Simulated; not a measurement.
Cost against result

Saddle point of C2H6BFO, singlet (C₂H₆BFO ([CH3][O][B]([CH3])[F]) → CH₂BF ([CH2][B][F]) + CH₄O ([CH3][OH]) (still joined by a long B–O bond); bonds formed: O2–H5; bonds broken: C4–H5; bonds weakened to dative contacts: B1–O2), PBE0-D4/def2-TZVP structure:

```tsv
atom	x (Å)	y (Å)	z (Å)
B1	-0.0447	0.7003	-0.8721
O2	0.7390	0.2230	0.3481
C3	0.9643	-1.1690	0.5970
C4	-1.3648	1.0160	-0.3562
H5	-0.1737	0.7980	0.7242
F6	0.6937	0.9100	-1.9492
H7	1.5415	-1.5721	-0.2354
H8	0.0136	-1.6991	0.6810
H9	1.5325	-1.2650	1.5209
H10	-2.0522	1.7253	-0.8018
H11	-1.8489	0.3327	0.3434
```

Barriers are electronic and count from the start structure reached by relaxing down the imaginary mode.

Basis: as named in each row; cores frozen in the correlated methods. B3LYP uses VWN-RPA correlation. Extrapolation: Hartree–Fock as exp(−7.88 √X), correlation as X^−2.97.

Times are rough, for one single point on 4 threads of a shared host (Arm Neoverse V2).

The estimate by CCSD(T) at an estimated basis limit (MP2 extrapolated from triple and quadruple zeta, plus CCSD(T) − MP2 in triple zeta) is 85.82 kcal/mol.

| method | basis | time (s) | barrier (kcal/mol) | method less estimate |
| --- | --- | --- | --- | --- |
| HF | STO-3G | under 1 | 128.54 | 42.72 |
| PBE-D4 | STO-3G | under 1 | 91.47 | 5.65 |
| SPW92 | def2-SVP | under 1 | 73.99 | -11.83 |
| B3LYP-D4 | 6-31G | under 1 | 88.27 | 2.45 |
| PBE-D4 | def2-SVP | under 1 | 78.19 | -7.63 |
| PBE0-D4 | def2-SVP | under 1 | 83.90 | -1.92 |
| SPW92 | def2-TZVPP | under 1 | 73.79 | -12.03 |
| PBE-D4 | def2-TZVPP | 2 | 77.85 | -7.97 |
| BLYP-D4 | def2-TZVPP | 2 | 80.71 | -5.11 |
| B3LYP-D4 | def2-TZVPP | 2 | 84.64 | -1.18 |
| BHLYP-D4 | def2-TZVPP | 2 | 90.69 | 4.87 |
| PBE0-D4 | def2-TZVPP | 2 | 82.95 | -2.87 |
| CAM-B3LYP-D4 | def2-TZVPP | 2 | 86.36 | 0.54 |
| wB97M-V | def2-SVP | 3 | 85.04 | -0.78 |
| r2SCAN-D4 | def2-TZVPP | 3 | 82.52 | -3.30 |
| r2SCAN0-D4 | def2-TZVPP | 3 | 85.63 | -0.19 |
| B2PLYP | def2-TZVPP | 4 | 85.67 | -0.15 |
| PBE-QIDH | def2-TZVPP | 4 | 86.17 | 0.35 |
| CCSD(T) | def2-SVP | 5 | 89.38 | 3.57 |
| RPA on PBE | def2-TZVPP | 5 | 85.06 | -0.76 |
| wB97X-V | def2-TZVPP | 6 | 86.76 | 0.94 |
| wB97M-V | def2-TZVPP | 6 | 84.54 | -1.28 |
| B97M-V | def2-TZVPP | 8 | 85.89 | 0.08 |
| MP2 | def2-QZVPP | 19 | 84.44 | -1.38 |
| CCSD(T) | def2-TZVPP | 130 | 85.89 | 0.07 |

All methods are single points on the PBE0-D4 structures.

T1 diagnostic: at most 0.013.

Labels in which every atom is bracketed show which atoms are joined, not bond orders.
